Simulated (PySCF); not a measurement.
[Ce(C6H6)2]3+ at several levels of theory

Computed with PySCF 2.14.0 (density fitting, no spin-orbit coupling) at the geometry relaxed with TPSS:

```xyz
25
[Ce(C6H6)2]3+ (singlet in the valence; each metal's 4f electrons, 1 of them, lie in its core potential, out of spins and levels)
Ce    0.6627   -0.4883    0.0000
C     1.2032    0.4863    2.7312
C     0.2970    1.4295    2.1770
C    -1.0196    1.0294    1.8285
C    -1.4273   -0.3173    2.0247
C    -0.5205   -1.2592    2.5782
C     0.7947   -0.8580    2.9318
H     2.2042    0.8090    3.0510
H     0.5965    2.4820    2.0768
H    -1.7419    1.7750    1.4714
H    -2.4627   -0.6154    1.8112
H    -0.8528   -2.2874    2.7807
H     1.4779   -1.5744    3.4094
C     1.1735   -0.2147   -2.8986
C     0.1894   -1.2336   -2.8192
C    -1.0989   -0.9380   -2.2979
C    -1.4038    0.3771   -1.8603
C    -0.4174    1.3972   -1.9376
C     0.8695    1.1009   -2.4578
H     2.1523   -0.4304   -3.3496
H     0.4070   -2.2387   -3.2073
H    -1.8768   -1.7143   -2.2893
H    -2.4209    0.6200   -1.5253
H    -0.6702    2.4293   -1.6594
H     1.6145    1.9014   -2.5692
```

```tsv
level	basis	state	HOMO (eV)	gap (eV)	charge on Ce1 (e)	population of f-type functions on Ce1 (polarisation alone where 4f lies in the core)	dipole about the centre of mass (D)	largest force component (eV/Å)
TPSS	Ce lcecp-1-SVP with ECP47, C def2-SVP, H def2-SVP	singlet	-19.45	3.44	1.34	0.03	0.59	0.01
wB97X	the same	singlet	-22.52	9.10	1.46	0.03	0.98	0.43
M06-L	the same	singlet	-19.61	3.66	1.51	0.02	0.88	0.37
CAM-B3LYP	the same	singlet	-21.53	7.14	1.37	0.03	0.83	0.43
TPSS	Ce lcecp-1-TZVP with ECP47, C def2-TZVP, H def2-TZVP	singlet	-19.28	3.44	1.42	0.04	0.48	0.30
```

In the lcecp rows the 4f levels are missing from HOMO and gap, and the state counts the valence alone.

Charges are Mulliken's, which hang on the basis. The relaxation used the grid (50, 194), these runs (75, 302) or, all-electron (x2c bases, spin-free X2C Hamiltonian), (99, 590).

Question: What does TPSSh with Ce lcecp-1-SVP with ECP47, C def2-SVP, H def2-SVP give here?

Answer: state singlet, HOMO (eV) -19.83, gap (eV) 4.12, charge on Ce1 (e) 1.40, population of f-type functions on Ce1 (polarisation alone where 4f lies in the core) 0.03, dipole about the centre of mass (D) 0.65, largest force component (eV/Å) 0.11. Time: 37 s on 8 threads of Arm Neoverse V2, on a shared host, from an already converged density.

In the first row's basis the gap widens with exact exchange: 3.4 to 3.7 eV for TPSS, M06-L (none); 4.1 eV for TPSSh (a fixed share); 7.1 to 9.1 eV for CAM-B3LYP, wB97X (rising or full at long range).

No frequency check is given that shows the relaxed geometry to be a minimum. An lcecp potential fixes the number of 4f electrons, so in runs with it no electron can move into or out of that shell.
